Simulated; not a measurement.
No LXXII, configuration [Ar] 3d10 4s2 6d1 (not the ground configuration).

Method: scalar-relativistic Kohn-Sham, PBE, spin-polarised, spherical densities, finite nucleus; open shells are filled with parallel spins first (spin-orbit coupling, left out, can overturn this in heavy ions); Fermi nuclear charge, rms radius 5.9 fm (estimated from 0.836 A^(1/3) + 0.57 fm); computed with a radial shooting solver on a logarithmic mesh with Libxc functionals.

Energy parts (eV):
part                       energy
total                  -862042.79
kinetic                1093344.53
electron-nucleus      -2067410.04
Hartree                 122234.95
exchange-correlation    -10212.24

Orbitals (lengths in bohr, moments of r in powers of bohr; r(90%) holds 90 % of the orbital's charge):
orbital  occ.  eigenvalue (eV)  r(90%)
1s up       1        -154881.2  0.0218
1s down     1        -154881.2  0.0218
2s up       1        -34065.55  0.0764
2s down     1        -34065.01  0.0764
2p up       3        -28112.45  0.0767
2p down     3        -28111.98  0.0767
3s up       1        -12210.69   0.182
3s down     1        -12210.34   0.182
3p up       3        -10568.97   0.193
3p down     3        -10568.56   0.193
3d up       5        -9426.581   0.181
3d down     5        -9426.089   0.181
4s up       1        -6054.354   0.345
4s down     1        -6052.951   0.345
6d up       1        -2112.915   0.902

The highest occupied level is 6d up at -2112.9 eV. The density falls to 0.001 e/bohr^3 at r = 1.24 bohr.

Timing: the run behind this took 0.22 s of wall time on one thread (processor not recorded).
